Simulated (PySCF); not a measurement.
Cartesian coordinates in Å; atom numbers follow the order of the lines, from 1:
```xyz
9

Cu    0.021   -0.032   -0.165
P     0.010   -0.051    2.060
H     1.095    0.535    2.762
H    -0.040   -1.287    2.754
H    -1.049    0.606    2.737
C     0.022    0.025   -2.131
F    -1.060   -0.562   -2.708
F     1.093   -0.592   -2.699
F     0.041    1.289   -2.635
```

Calculated, not measured (PySCF 2.14.0 with density-fitted response routines): NMR shieldings at B3LYP/pcSseg-1 (pcSseg-2 on Cu)/GIAO, structure optimised with PBE0-D3(BJ)/def2-SVP. No solvent model, one computed conformer, non-relativistic Hamiltonian, rapidly exchanging positions averaged.

References, each an isolated molecule treated in the same way: TMS for ¹³C (σref 179.24), ¹H (σref 31.38); ³¹P (σref 297.42) vs H3PO4; CFCl3 for ¹⁹F (σref 171.94).

```
   atoms  nucleus  count  δ (ppm)
      P2      ³¹P      1        ?
H3/H4/H5       ¹H      3     3.36
      C6      ¹³C      1    150.5
F7/F8/F9      ¹⁹F      3        ?
```

**Question.** Fill in the missing shifts.

**Answer.** 
- P2: -217.9 ppm, phosphorus bonded to Cu, 3 H
- F7/F8/F9: -46.7 ppm, fluorine bonded to C

Shifts are as computed, not scaled to solution data. Of 1211 compounds with measured shifts, 218 miss one by over three times the rms of a fit or turn the order of signals round; such compounds aren't used in these exercises. Unscaled 19F shifts against computed CFCl3 carry errors that often reach 10 to 50 ppm. Experimental scales use liquid or dissolved standards, which lie at an offset from isolated H3PO4.

Timing: the B3LYP/pcSseg-1 Cu:pcSseg-2 NMR shielding run behind this (9 atoms in its input) took 24 s (wall time) on one thread of Intel Xeon Platinum 8259CL, with a peak memory of 1.1 GiB. The host was shared with other jobs, which can slow a run.
